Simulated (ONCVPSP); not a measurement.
## Building the ONCV potential for palladium (Pd) (PBE, scalar-relativistic).

```json
{"Element": "palladium (Pd)", "Generator": "ONCVPSP 4.0.1", "Type": "optimised norm-conserving Vanderbilt (ONCV)", "Functional": "PBE", "Relativity": "scalar-relativistic", "Frozen core": "[Ar] 3d10", "Valence charge": "18", "Reference configuration": "4s2 4p6 4d10", "Partial waves": "4s: rc 1.55 bohr, ncon 3, nbas 7, qcut 7.8 1/bohr, 2 projectors, debl 2.3 Ha; 4p: rc 1.55 bohr, ncon 3, nbas 6, qcut 10.8 1/bohr, 1 projector; 4d: rc 1.55 bohr, ncon 4, nbas 8, qcut 10.6 1/bohr, 2 projectors, debl 2.4 Ha", "Local potential": "polynomial inside 1.35 bohr (lpopt 4, dvloc0 1 Ha)", "Core correction": "Teter function, fcfact 2, rcfact 1.65"}
```

In the s channel the program set the typed energies aside and used -3.136, 0.250 Ha.

All-electron outer shells of the reference configuration (PBE, scalar-relativistic, ld1.x):

| shell | level (eV) | outermost node (bohr) | outermost maximum (bohr) |
| --- | --- | --- | --- |
| 4s | -85.33 | 0.45 | 0.85 |
| 4p | -51.20 | 0.46 | 0.91 |
| 4d | -4.05 | 0.45 | 1.10 |

(1) Estimate the cutoffs (Ha) at which the residual kinetic energy of the hardest occupied pseudo-wave falls to 1 and 0.1 mHa per electron.

(2) What does a ghost test show?

(3) Which valence shell sets the plane-wave cutoff?

## Answers

(1) 32 Ha and 38 Ha.

(2) No bound ghost flagged; no localised positive-energy state flagged.

(3) 4d: 32 Ha for 1 mHa per electron, against 27 Ha for 4p.

Its largest configuration-test error is -59 meV (4s2 4p5 4d10). 1 of 4 tests not solved or not reliable.

The ONCVPSP run behind this took 2.5 s on one thread (processor not recorded).
